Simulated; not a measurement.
The polonium ion Po+, 83 electrons, occupied as [Hg] 6p3 (the NIST ground configuration).

All-electron calculation, non-relativistic Kohn-Sham, r2SCAN, spin-polarised, spherical densities, point nucleus; open shells are filled with parallel spins first (spin-orbit coupling, left out, can overturn this in heavy ions); meta-GGA in the generalised Kohn-Sham scheme; relativity is left out, which matters for an element this heavy. Program: a radial shooting solver on a logarithmic mesh with Libxc functionals.

Energy parts (eV):
total: -562748.01
kinetic: 562622.24
electron-nucleus: -1337574.12
Hartree: 222474.42
exchange-correlation: -10270.55

Orbitals (lengths in bohr, moments of r in powers of bohr):
[
 {"orbital": "1s up", "occ.": "1", "eigenvalue (eV)": "-83174.79", "<r>": "0.01802"},
 {"orbital": "1s down", "occ.": "1", "eigenvalue (eV)": "-83174.71", "<r>": "0.01802"},
 {"orbital": "2s up", "occ.": "1", "eigenvalue (eV)": "-14135.43", "<r>": "0.07567"},
 {"orbital": "2s down", "occ.": "1", "eigenvalue (eV)": "-14135.43", "<r>": "0.07567"},
 {"orbital": "2p up", "occ.": "3", "eigenvalue (eV)": "-13620.17", "<r>": "0.06391"},
 {"orbital": "2p down", "occ.": "3", "eigenvalue (eV)": "-13620.13", "<r>": "0.06391"},
 {"orbital": "3s up", "occ.": "1", "eigenvalue (eV)": "-3426.017", "<r>": "0.1898"},
 {"orbital": "3s down", "occ.": "1", "eigenvalue (eV)": "-3426.003", "<r>": "0.1898"},
 {"orbital": "3p up", "occ.": "3", "eigenvalue (eV)": "-3179.934", "<r>": "0.1805"},
 {"orbital": "3p down", "occ.": "3", "eigenvalue (eV)": "-3179.899", "<r>": "0.1805"},
 {"orbital": "3d up", "occ.": "5", "eigenvalue (eV)": "-2721.308", "<r>": "0.1572"},
 {"orbital": "3d down", "occ.": "5", "eigenvalue (eV)": "-2721.271", "<r>": "0.1572"},
 {"orbital": "4s up", "occ.": "1", "eigenvalue (eV)": "-794.9473", "<r>": "0.4123"},
 {"orbital": "4s down", "occ.": "1", "eigenvalue (eV)": "-794.8859", "<r>": "0.4123"},
 {"orbital": "4p up", "occ.": "3", "eigenvalue (eV)": "-684.8924", "<r>": "0.4144"},
 {"orbital": "4p down", "occ.": "3", "eigenvalue (eV)": "-684.8210", "<r>": "0.4144"},
 {"orbital": "4d up", "occ.": "5", "eigenvalue (eV)": "-481.7403", "<r>": "0.4170"},
 {"orbital": "4d down", "occ.": "5", "eigenvalue (eV)": "-481.6614", "<r>": "0.4170"},
 {"orbital": "4f up", "occ.": "7", "eigenvalue (eV)": "-206.0967", "<r>": "0.4205"},
 {"orbital": "4f down", "occ.": "7", "eigenvalue (eV)": "-206.0088", "<r>": "0.4204"},
 {"orbital": "5s up", "occ.": "1", "eigenvalue (eV)": "-148.6036", "<r>": "0.9036"},
 {"orbital": "5s down", "occ.": "1", "eigenvalue (eV)": "-148.4170", "<r>": "0.9042"},
 {"orbital": "5p up", "occ.": "3", "eigenvalue (eV)": "-110.3105", "<r>": "0.9618"},
 {"orbital": "5p down", "occ.": "3", "eigenvalue (eV)": "-110.1490", "<r>": "0.9617"},
 {"orbital": "5d up", "occ.": "5", "eigenvalue (eV)": "-46.9440", "<r>": "1.158"},
 {"orbital": "5d down", "occ.": "5", "eigenvalue (eV)": "-46.6400", "<r>": "1.148"},
 {"orbital": "6s up", "occ.": "1", "eigenvalue (eV)": "-22.3984", "<r>": "2.284"},
 {"orbital": "6s down", "occ.": "1", "eigenvalue (eV)": "-19.5493", "<r>": "2.256"},
 {"orbital": "6p up", "occ.": "3", "eigenvalue (eV)": "-14.1728", "<r>": "2.658"},
 {"orbital": "6p down", "occ.": "0", "eigenvalue (eV)": "-11.0923", "<r>": "2.619"}
]

The highest occupied level is 6p up at -14.173 eV. The electron density at the nucleus is 4.263e+05 e/bohr^3. Virial ratio -V/T = 2.00022. Spin moment in Bohr magnetons: 3. The spin density at the nucleus is -1.930 e/bohr^3 (1s -0.225, 2s 0.049, 3s 0.110, 4s 0.095, 5s 0.698, 6s -2.657). The density falls to 0.001 e/bohr^3 at r = 4.43 bohr.

Cost: the calculation behind this took 0.41 s of wall time on one thread (processor not recorded).
